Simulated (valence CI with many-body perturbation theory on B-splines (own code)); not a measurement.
# E1 line list for Ra LXXV

Method: valence CI with perturbative core correlation (CI+MBPT): four valence electrons over a frozen Dirac-Fock core [Ne], radial functions for each j: 11 s, 11 p, 10 d, 8 f, 5 g, 2 h, with the one-electron correlation potential Σ1, the two-electron term Σ2, the three-electron term Σ3, Breit, model QED; selected CI, second order for the rest, scaled by the run's own slope (own B-spline code, finite nucleus).

No measured spectrum was set against this ion. As an estimate, large intervals hold to a few tenths of a per cent, small ones and those within an open d or f shell to about a per cent. Among the levels kept, up to 590 cm⁻¹ of a level comes from second order outside the variational space, and about a tenth of that is noise between levels of different J, which matters for small intervals.

Lines 151 to 200 of 552 in falling wavelength, among levels below 3391.9 eV, chosen from the strongest by gf and those to the six lowest levels. Wavelengths and rates use the calculated energies. Electric multipoles are in the length gauge, E1 and E2 with the static RPA response of the core. Weak lines are less certain than strong ones. Lines between different terms over intervals too small for the method are left out, as are lines whose strength nearly cancels. The highest levels of a list are the least certain.

Levels are named by their leading jj configuration (3d3/2^4 stands for four electrons in 3d with j = 3/2), which in mixed levels can hold well under half, so a name can repeat and another be missing. Letters in brackets count levels of one name in rising energy.

```tsv
λ vac (Å)	Upper	Lower	A (s⁻¹)	S (a.u.) with core polarisation	S without
25.90	(3s^2 3p3/2 3d5/2) J=1	(3s^2 3p3/2^2) J=0	7.58e+11	1.95e-02	1.97e-02
25.87	(3p1/2^2 3d3/2 3d5/2) J=4	(3p1/2^2 3p3/2 3d3/2) J=3	4.25e+11	3.27e-02	3.30e-02
25.85	(3s^2 3d3/2 3d5/2) J=2	(3s^2 3p3/2 3d3/2) J=1	5.01e+11	2.14e-02	2.16e-02
25.83	(3s 3p1/2 3d5/2^2) J=3 [a]	(3s 3p1/2 3p3/2 3d5/2) J=2 [b]	1.39e+11	8.26e-03	8.34e-03
25.83	(3p1/2^2 3d3/2 3d5/2) J=1	(3p1/2^2 3p3/2 3d3/2) J=1	2.54e+11	6.48e-03	6.54e-03
25.81	(3s 3p1/2^2 3d5/2) J=3	(3s 3p1/2^2 3p3/2) J=2	5.52e+11	3.28e-02	3.31e-02
25.81	(3s 3p3/2^2 3d5/2) J=3 [b]	(3s 3p3/2^3) J=2	1.74e+11	1.04e-02	1.05e-02
25.81	(3s^2 3p1/2 3d5/2) J=2	(3s^2 3p1/2 3p3/2) J=1	7.00e+11	2.97e-02	3.00e-02
25.78	(3p1/2^2 3p3/2 3d5/2) J=3	(3p1/2^2 3p3/2^2) J=2	7.40e+11	4.38e-02	4.42e-02
25.78	(3s 3p1/2 3p3/2 3d5/2) J=1 [c]	(3s 3p1/2 3p3/2^2) J=1 [a]	5.66e+11	1.44e-02	1.45e-02
25.77	(3s 3p3/2^2 3d5/2) J=2 [a]	(3s 3p3/2^3) J=2	9.80e+11	4.14e-02	4.18e-02
25.75	(3s 3p1/2 3d5/2^2) J=0	(3s 3p1/2 3p3/2 3d5/2) J=1 [b]	8.51e+11	7.18e-03	7.25e-03
25.75	(3p1/2^2 3d5/2^2) J=2	(3s 3p1/2 3d3/2 3d5/2) J=2 [b]	2.78e+11	1.17e-02	1.18e-02
25.74	(3s 3p1/2 3d3/2 3d5/2) J=4 [a]	(3s 3p1/2 3p3/2 3d3/2) J=3 [a]	5.01e+11	3.79e-02	3.83e-02
25.74	(3s 3p1/2 3p3/2 3d5/2) J=2 [b]	(3s 3p1/2 3p3/2^2) J=3	1.80e+11	7.56e-03	7.65e-03
25.72	(3s 3p1/2 3p3/2 3d5/2) J=2 [c]	(3s 3p1/2 3p3/2^2) J=1 [a]	7.18e+11	3.01e-02	3.04e-02
25.66	(3s 3p1/2 3d5/2^2) J=2 [a]	(3s 3p1/2 3p3/2 3d5/2) J=3 [a]	2.00e+11	8.35e-03	8.43e-03
25.65	(3s 3p1/2 3p3/2 3d5/2) J=3 [a]	(3s 3p1/2 3p3/2^2) J=2 [a]	8.61e+11	5.02e-02	5.07e-02
25.65	(3s 3p1/2 3d3/2 3d5/2) J=2 [d]	(3s 3p1/2 3p3/2 3d3/2) J=1 [b]	4.49e+11	1.87e-02	1.89e-02
25.64	(3s 3p1/2 3d3/2 3d5/2) J=3 [a]	(3s 3p1/2 3p3/2 3d3/2) J=2 [a]	6.10e+11	3.55e-02	3.59e-02
25.62	(3s 3p1/2 3d3/2 3d5/2) J=5	(3s 3p1/2 3p3/2 3d3/2) J=4	6.19e+11	5.65e-02	5.71e-02
25.60	(3s^2 3d3/2 3d5/2) J=1	(3s^2 3p3/2 3d3/2) J=0	3.92e+11	9.73e-03	9.84e-03
25.59	(3s 3p1/2 3d5/2^2) J=3 [a]	(3s 3p1/2 3p3/2 3d5/2) J=4 [b]	1.23e+11	7.14e-03	7.21e-03
25.59	(3s 3p1/2 3d3/2 3d5/2) J=4 [c]	(3s 3p1/2 3p3/2 3d3/2) J=3 [c]	2.57e+11	1.91e-02	1.93e-02
25.58	(3s 3p1/2 3p3/2 3d5/2) J=3 [d]	(3s 3p1/2 3p3/2^2) J=2 [b]	8.64e+11	5.00e-02	5.05e-02
25.58	(3s 3p1/2 3p3/2 3d5/2) J=2 [c]	(3s 3p1/2 3p3/2^2) J=2 [b]	2.74e+11	1.13e-02	1.14e-02
25.56	(3s 3p1/2 3d3/2 3d5/2) J=2 [a]	(3s 3p1/2 3p3/2 3d3/2) J=2 [a]	2.65e+11	1.09e-02	1.10e-02
25.56	(3s 3p1/2 3p3/2 3d5/2) J=1 [b]	(3s 3p1/2 3p3/2^2) J=0	4.40e+11	1.09e-02	1.10e-02
25.56	(3s^2 3d3/2 3d5/2) J=1	(3s^2 3p3/2 3d3/2) J=1	3.64e+11	9.00e-03	9.09e-03
25.52	(3s 3p3/2^2 3d5/2) J=2 [c]	(3s 3p3/2^3) J=1	1.46e+12	5.98e-02	6.04e-02
25.49	(3p1/2^2 3d5/2^2) J=4	(3s 3p1/2 3d3/2 3d5/2) J=3 [a]	1.33e+11	9.77e-03	9.87e-03
25.49	(3p1/2^2 3d3/2 3d5/2) J=3	(3p1/2^2 3p3/2 3d3/2) J=2	2.78e+11	1.59e-02	1.61e-02
25.45	(3s 3p1/2 3d5/2^2) J=1 [b]	(3s 3p1/2 3p3/2 3d5/2) J=2 [c]	3.38e+11	8.24e-03	8.33e-03
25.44	(3s 3p1/2 3d3/2 3d5/2) J=1 [a]	(3s 3p1/2 3p3/2 3d3/2) J=1 [a]	3.36e+11	8.19e-03	8.27e-03
25.44	(3s 3p1/2 3d3/2 3d5/2) J=4 [b]	(3s 3p1/2 3p3/2 3d3/2) J=4	1.04e+11	7.57e-03	7.65e-03
25.39	(3s 3p1/2 3d5/2^2) J=1 [b]	(3s 3p1/2 3p3/2 3d5/2) J=1 [c]	3.31e+11	8.02e-03	8.10e-03
25.38	(3p1/2^2 3d3/2 3d5/2) J=1	(3p1/2^2 3p3/2 3d3/2) J=0	2.62e+11	6.34e-03	6.40e-03
25.36	(3s^2 3d3/2 3d5/2) J=4	(3s^2 3p3/2 3d3/2) J=3	7.72e+11	5.59e-02	5.65e-02
25.34	(3p1/2^2 3d5/2^2) J=0	(3p1/2^2 3p3/2 3d5/2) J=1	1.10e+12	8.82e-03	8.90e-03
25.34	(3s 3p1/2 3d5/2^2) J=3 [a]	(3s 3p1/2 3p3/2 3d5/2) J=3 [b]	6.43e+11	3.61e-02	3.65e-02
25.30	(3s^2 3p3/2 3d5/2) J=3	(3s^2 3p3/2^2) J=2	1.36e+12	7.60e-02	7.68e-02
25.29	(3s 3p1/2 3d3/2 3d5/2) J=1 [a]	(3s 3p1/2 3p3/2 3d3/2) J=0 [a]	4.05e+11	9.70e-03	9.80e-03
25.28	(3s^2 3d5/2^2) J=0	(3s^2 3p3/2 3d5/2) J=1	1.80e+12	1.44e-02	1.45e-02
25.25	(3p1/2^2 3d5/2^2) J=4	(3p1/2^2 3p3/2 3d5/2) J=4	2.40e+11	1.72e-02	1.74e-02
25.21	(3s 3p1/2 3d3/2 3d5/2) J=2 [b]	(3s 3p1/2 3p3/2 3d3/2) J=1 [a]	2.79e+11	1.10e-02	1.11e-02
25.20	(3s 3p1/2 3d5/2^2) J=2 [b]	(3s 3p1/2 3p3/2 3d5/2) J=2 [b]	4.30e+11	1.70e-02	1.72e-02
25.10	(3s 3p1/2 3p3/2 3d5/2) J=4 [c]	(3s 3p1/2 3p3/2^2) J=3	5.55e+11	3.90e-02	3.94e-02
25.07	(3s 3p1/2 3d3/2 3d5/2) J=4 [c]	(3s 3p1/2 3p3/2 3d3/2) J=3 [b]	4.39e+11	3.07e-02	3.10e-02
25.07	(3s 3p1/2 3d5/2^2) J=2 [a]	(3s 3p1/2 3p3/2 3d5/2) J=2 [a]	9.06e+11	3.52e-02	3.56e-02
25.05	(3s 3p1/2 3d5/2^2) J=5	(3s 3p1/2 3p3/2 3d5/2) J=5	3.45e+11	2.95e-02	2.98e-02
```

A run of the calculation behind this took 1.8 min (wall time) on one thread of Arm Neoverse V2. The host was shared with other jobs.
